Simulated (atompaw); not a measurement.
# LDA (PW92) PAW (atompaw) dataset for titanium (Ti), scalar-relativistic all-electron reference.

The input file (atompaw 4.2.0.5):

```
Ti 22
LDA-PW scalarrelativistic loggrid 1500 logderivrange -7 5 301
4 4 3 0 0 0
4 1 0
3 2 2
0 0 0
c
c
v
v
c
v
v
v
2
3.00 2.90 2.10 2.05
n
n
y
0.1
n
bloechl besselshape
3 1 vpsmatchnc
PWSCFOUT
UPFDX 0.0125d0 UPFXMIN -7.d0 UPFZMESH 22.d0
END
```

Command:

```bash
atompaw < Ti.input > Ti.log
```

Output (summary file):

```
Completed calculations for Ti (AE)

 Exchange-correlation type: LDA, Perdew-Wang correlation

 Radial integration grid is logarithmic
 r0 =   3.7230371E-04 h =   8.1906817E-03   n =      1500 rmax =   8.0000000E+01

 Scalar relativistic calculation

 AEatom converged in  33 iterations
   nz     =  22.00
   delta  =       2.470139058980E-17

 All Electron Orbital energies:
  n  l      occupancy      energy
  1  0      2.0000000E+00 -3.5691377E+02
  2  0      2.0000000E+00 -3.9355911E+01
  3  0      2.0000000E+00 -4.5765700E+00
  4  0      2.0000000E+00 -3.3764006E-01
  2  1      6.0000000E+00 -3.2631242E+01
  3  1      6.0000000E+00 -2.8510215E+00
  4  1      0.0000000E+00 -1.1285562E-01
  3  2      2.0000000E+00 -3.2810977E-01

 Total energy
   Total                    :    -1703.44924618300138

 ---
 Completed calculations for Ti (SC)

 Exchange-correlation type: LDA, Perdew-Wang correlation

 Radial integration grid is logarithmic
 r0 =   3.7230371E-04 h =   8.1906817E-03   n =      1500 rmax =   8.0000000E+01

 Scalar relativistic calculation

 SCatom converged in   1 iterations
   nz     =  22.00
   delta  =       1.639689508707E-17

 Valence Electron Orbital energies:
  n  l      occupancy      energy
   3  0      2.0000000E+00 -4.5765700E+00
   4  0      2.0000000E+00 -3.3764006E-01
   3  1      6.0000000E+00 -2.8510215E+00
   4  1      0.0000000E+00 -1.1285562E-01
   3  2      2.0000000E+00 -3.2810977E-01

 Total energy
   Total                    :    -1703.44924618274445
   Valence                  :     -179.44689823296591

 PAW parameters:
       lmax =            2
         rc =    3.0211434265626753
        irc =         1100
   rc_shape =    2.8999016355656422
    rc_vloc =    2.1068457245229379
    rc_core =    2.0556980430715082
   Vloc: VPS match (norm-conservation) with l= 3;e=   1.0000E+00
   Projector type: Bloechl + Gram-Schmidt ortho.
   Bessel compensation charge shape zeroed at   2.8999E+00

 Number of basis functions     6
 No.   n  nodes  l      Energy         Cp coeff         Occ
  1    3    2    0   -0.4576570E+01 -0.5332246E+01  0.2000000E+01
  2    4    3    0   -0.3376401E+00 -0.4235898E+01  0.2000000E+01
  3    3    1    1   -0.2851022E+01 -0.5732131E+00  0.6000000E+01
  4    4    2    1   -0.1128556E+00 -0.6367233E+00  0.0000000E+00
  5    3    0    2   -0.3281098E+00  0.1767242E+01  0.2000000E+01
  6  999    1    2    0.1000000E+00  0.2436195E+01  0.0000000E+00

 Eigenvalues of overlap operator (in the basis of projectors):
    1        4.19690357E-02
    2        2.46142360E-01
    3        7.64188945E-01
    4        4.35818562E+00
    5        4.96715034E+00
    6        1.19541924E+01

 Orbital leakage outside PAW augmentation regions
   orb  is_core?  %out_of_sphere
   1 0    T          -0.00
   2 0    T           0.00
   3 0    F           0.03
   4 0    F          59.32
   2 1    T           0.00
   3 1    F           0.17
   4 1    F          82.84
   3 2    F           8.56

 Summary of PAW energies
   Total valence energy     :   -179.44689807191415
   Smooth energy            :   -179.61459889758777
   One center               :      0.16770082567361
   Smooth kinetic           :     78.98248444993854
   Vloc energy              :   -258.39533967702391
   Smooth exch-corr         :    -35.60287842079426
   One-center xc            :    -44.47232963969603

  Detected negative values for pseudo core + nhat
    which may cause trouble
  Please try reducing rc_core and or adjusting compensation charge shape
```

The run took about 3.3 s on one core of a shared server CPU.
